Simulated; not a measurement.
A set of 12 reactions (ligand exchange), with CCSD(T)/CBS values in kJ/mol:

| reaction | ΔE |
| --- | --- |
| `[CH3][AlH][O][SiH2][SiH3]` + HBr → `[SiH3][SiH2]Br` + `[CH3][AlH][OH]` | 8.7 |
| `C[SiH2][SiH]([AlH2])Cl` + `N[PH][AlH2]` → `C[SiH2]N[PH][AlH2]` + `[AlH2][SiH2]Cl` | -51.3 |
| `CB[SiH]1C[SiH2]1` + `O[SiH](O)F` → `CBO[SiH](O)F` + `C1[SiH2][SiH2]1` | -102.5 |
| `BBBr` + `CBNC` → `BN(C)BC` + `BBr` | -108.9 |
| `CB(N)[SiH2]Cl` + `CO[SiH2]S` → `CO[SiH2]S[SiH2]Cl` + `CBN` | -86.0 |
| `NB[SeH]` + `CNC` → `CN(C)BN` + H₂Se | -36.5 |
| `[CH3][AlH][O][SiH2]O` + `CC(=N)O` → `CC(=N)O[SiH2]O` + `[CH3][AlH][OH]` | 19.2 |
| `CO[SiH](N)[SiH3]` + HBr → `N[SiH]([SiH3])Br` + CH₃OH | -6.7 |
| `CBCCO` + HI → `CBI` + `CCO` | -80.3 |
| `O[SiH2][SiH2]Cl` + `N[Si](O)(O)F` → `O[Si](O)(F)N[SiH2]Cl` + `O[SiH3]` | -76.7 |
| `O[SiH2][SiH2]Cl` + `CC(=O)O` → `CC(=O)O[SiH2]Cl` + `O[SiH3]` | -95.8 |
| `C#[C][Hf]([Cl])([Cl])[Cl]` + `CC(C)N` → `CC(C)[NH][Hf]([Cl])([Cl])[Cl]` + `C#C` | -56.9 |

Program: an electronic-structure code. Geometries: PBE0-D4/def2-TZVP. ΔE: electronic, gas phase. CCSD(T)/CBS is the MP2 limit (def2-TZVPP, def2-QZVPP) plus CCSD(T) − MP2 in def2-TZVPP, frozen cores. This one scheme is used for every species. Functionals use def2-TZVPP. B3LYP here is the variant with VWN-RPA as its local correlation; programs differ in this. Elements past krypton have def2 core potentials. For Br, Hf, I, Se outer-core shells are correlated without core-valence functions, which leaves a few kJ/mol of doubt a bond. Scalar relativity is left out up to krypton. One conformer a species, not always the lowest.

Q: Give the mean, mean absolute and largest difference (level minus CCSD(T)/CBS, kJ/mol) for: PBE-D4, r2SCAN-D4, ωB97X-V, ωB97M-V, r2SCAN, PBE0, B3LYP, HF/def2-TZVPP, MP2/def2-TZVPP, MP2/def2-QZVPP, SCS-MP2/def2-QZVPP, HF/CBS(def2), MP2/CBS(def2), CCSD/CBS(def2). (Estimate.)

A: Computed: 
```tsv
level	mean	mean absolute	largest
PBE-D4	9.3	11.7	28.1
r2SCAN-D4	4.0	4.0	10.3
ωB97X-V	1.0	3.9	-15.3
ωB97M-V	-0.6	2.8	8.6
r2SCAN	4.3	4.7	11.2
PBE0	7.1	9.8	20.1
B3LYP	3.4	6.8	-19.1
HF/def2-TZVPP	-6.2	14.9	-81.2
MP2/def2-TZVPP	-3.5	5.1	-10.0
MP2/def2-QZVPP	-4.0	5.4	-9.5
SCS-MP2/def2-QZVPP	-3.7	5.2	-10.6
HF/CBS(def2)	-6.4	15.7	-82.8
MP2/CBS(def2)	-4.2	5.9	-11.0
CCSD/CBS(def2)	-0.6	2.4	-13.2
```

The largest T1 diagnostic in the set is 0.015, for `CC(=O)O` (customary mark 0.02).

CCSD(T)/CBS is a level of theory with its own doubt, and the functionals carry their triple-zeta basis error, so these figures describe this set and don't rank the functionals.

Wall times of runs on species here (2 to 16 atoms): PBE-D4/def2-TZVPP single point (44 runs), 0.4 to 12 s each on 2 to 5 threads, plus one NVIDIA H100 GPU for 5 of the runs; wB97X-V/def2-TZVPP single point (44 runs), 0.85 to 23 s each on 2 to 5 threads, plus one NVIDIA H100 GPU for 5 of the runs; MP2/def2-QZVPP single point (36 runs), 4.3 to 61 s each on 2 to 5 threads, plus one NVIDIA H100 GPU for 5 of the runs; PBE0-D4/def2-TZVP vibrational analysis (34 runs), 3.5 s to 4.6 min each on 2 to 5 threads, plus one NVIDIA H100 GPU for 2 of the runs. They ran on various AMD EPYC, Arm Neoverse and Intel Xeon processors (where recorded). Some hosts and some GPUs were shared, and the program was a development build.
